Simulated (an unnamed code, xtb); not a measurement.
## Isomers of C2H7GeNO in order of energy

6 gas-phase structures of C2H7GeNO, from a drawn sample of its isomers (lower ones may exist). Each was relaxed with GFN2-xTB; where two conformers were screened, the lower at r2SCAN-D4/def2-SVP//GFN2-xTB is listed:

A. `CC(=O)[NH][GeH3]`, a singlet
B. `C[N]([GeH3])C=O`, a singlet
C. `CN[C](=O)[GeH3]`, a singlet
D. `C=C[O][GeH2][NH2]`, a singlet
E. `[CH3][GeH2][C](N)=O`, a singlet
F. `O=CN[CH2][GeH3]`, a singlet

Problem. Estimate their order in r2SCAN-D4/def2-SVP//GFN2-xTB energy at these geometries, lowest first.

Solution. Calculated order at r2SCAN-D4/def2-SVP//GFN2-xTB: A (0.000), E (0.273), B (0.539), C (0.746), D (0.780), F (0.840) eV. Less than 1 kcal/mol parts C and D, so the order within that pair means little.

Energies above the lowest of each column, in eV; the last columns are at r2SCAN-D4/def2-SVP geometries (a dash: not run or not comparable):

```tsv
structure	GFN2-xTB	HF/STO-3G	r2SCAN-D4/def2-SVP//GFN2-xTB	r2SCAN-D4/def2-SVP	CCSD(T)/def2-SVP + ΔMP2/def2-TZVPP
A	0.000	0.000	0.000	0.000	0.000
E	1.173	0.661	0.273	0.325	0.313
B	0.264	0.463	0.539	0.533	0.548
C	1.007	0.954	0.746	0.744	–
D	0.925	0.783	0.780	0.792	–
F	1.182	0.990	0.840	0.805	–
```

Every level run on A puts it lowest or level with the lowest. Flexible structures stand in one conformer each, not always the lowest. Frequencies (GFN2-xTB) were run for A, B, E alone. The ΔMP2 step shifts differences by up to 0.226 eV, which makes them less sure. ΔMP2 is the change of the MP2 energy from the smaller to the larger basis.

Over these structures GFN2-xTB departs from r2SCAN-D4/def2-SVP//GFN2-xTB by 0.272 eV on average once a common shift is removed. The r2SCAN-D4/def2-SVP//GFN2-xTB energy: about 1.9 s on a shared host (unnamed code, xtb 6.7.1).

Hardware for the timed runs behind this: 2 threads of Intel Xeon at 2.7 GHz. The machines were shared, and the unnamed code was a development build.
